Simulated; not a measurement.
Input (HSE06/def2-TZVPD):

Input:
```yaml
crystal:
  periodic: [false, false, false]
  atoms:
    - {symbol: Li, position_ang: [-0.00000000, -0.00000000, -1.71438741]}
    - {symbol: Cl, position_ang: [0.00000000, 0.00000000, 0.30253895]}
basis:
  gaussian:
    orbitals: def2-TZVPD
hamiltonian:
  xc: {name: HSE06}
output: {forces: true}
```

Output:

```
Functional definition: HSE06
integrals: 0.01 GiB planned
473 factors; their error is unknown
integrals: 0.04 GiB planned
56 factors; integrals over basis functions are off by at most 1.1e-5 eV
mean field: 0.13 GiB planned
mean field evaluation 1: about -12723.4170 eV, gradient 2.2e1 eV
mean field evaluation 2: about -12722.7140 eV, gradient 2.9e1 eV
mean field evaluation 4: about -12724.7958 eV, gradient 8.2e-1 eV
mean field evaluation 8: about -12724.8254 eV, gradient 1.3e-3 eV
mean field -12724.82543797 eV, -467.6287096491 hartree, gradient 2.1e-5 eV, S^2 0.000000; 0 other end points of the search recorded, 0 dependent functions left out
the calculation of the forces begins
reference -12724.82548016 eV, -467.6287111992 hartree; 10, 10 occupied and 53, 53 virtual orbitals, 473 factors
Total energy: -12724.82548016 eV, -467.6287111992 hartree
Atom 0 at    -0.000000    -0.000000    -1.714387 Å, force     0.000000     0.000000    -0.027710 eV/Å
Atom 1 at     0.000000     0.000000     0.302539 Å, force    -0.000000    -0.000000     0.027710 eV/Å
Dipole moment:    -0.000000    -0.000000    -1.457443 e Å
```
